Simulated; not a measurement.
The chlorine ion Cl+, 16 electrons, occupied as [Ne] 3s2 3p4. All-electron calculation, scalar-relativistic Kohn-Sham, PBE, spin-polarised, spherical densities, finite nucleus; open shells are filled with parallel spins first; Fermi nuclear charge, rms radius 3.3654 fm. Program: a radial shooting solver on a logarithmic mesh with Libxc functionals.

Normalised radial functions P(r) = r R(r), r in bohr:

```
   r/bohr * 3p up (the largest magnitude, 0.805, reaches the edge; | marks zero)
 0.002957                             *
 0.003759                             *
 0.004779                             *
 0.006124                             *
 0.007785                             *
 0.009897                             *
  0.01258                             *
  0.01599                             *
   0.0205                             |*
  0.02606                             |*
  0.03312                             |*
  0.04211                             | *
  0.05353                             |  *
  0.06805                             |   *
   0.0872                             |     *
   0.1109                             |       *
   0.1409                             |         *
   0.1792                             |           *
   0.2278                             |            *
   0.2919                             |           *
    0.371                             |        *
   0.4717                             |   *
   0.5996                        *    |
   0.7622               *             |
   0.9768       *                     |
    1.242  *                          |
    1.579  *                          |
    2.007       *                     |
    2.551              *              |
    3.269                     *       |
    4.156                          *  |
    5.283                            *|
```

3p up: eigenvalue -20.296 eV, 1 radial node at r = 0.528 bohr, <r> = 1.69 bohr, 90 % of the charge inside 2.62 bohr.

Timing: the run behind this took 0.32 s of wall time on one thread of Intel Xeon Platinum 8259CL. The host was shared, so the time is rough.
